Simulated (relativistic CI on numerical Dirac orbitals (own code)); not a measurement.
Calculated at this level of theory: Dirac-Coulomb-Breit CI, KLI orbitals optimised for each configuration, a model potential for QED, unscaled Slater integrals (own radial code, finite nucleus).

The strongest absorption lines from the ground level of an ion, among the configurations computed and to levels below about 906 eV (vacuum wavelength in Å, gf): 16.598 (0.045), 16.866 (0.0025), 16.953 (0.00097), 17.022 (0.73), 17.049 (0.0032), 17.233 (0.035), 17.256 (0.053), 17.530 (0.00037).

Task: Which ion is it?
A. Lr45+
B. Bh47+
C. Lr43+
D. Lr41+

Result: C. Lr43+ has 60 electrons and the ground level 4d¹⁰4f¹⁴ ¹S0; the strongest line goes to 4d¹⁰4f¹³5d ¹P°1. The pattern of lines fixes the number of electrons, and along that sequence the line energies rise steadily with the charge (about as its square where n changes within one kind of shell, about linearly where n is kept but much faster in heavy ions where fine structure, which grows about as Z⁴, sets the gap, and irregularly where shells cross), which fixes Z. Configurations outside the model, such as inner-shell arrays, can give stronger lines. At this charge energies of transitions that change n are usually good to better than 1 %, and those within a shell (Δn = 0) to a few per cent.

LS names give the leading component of a level, which can be under half, so a name can repeat, a term be missing and a line seem to break the LS rules.

Time and hardware: the run behind this took 1.6 s of wall time on one thread (processor not recorded).
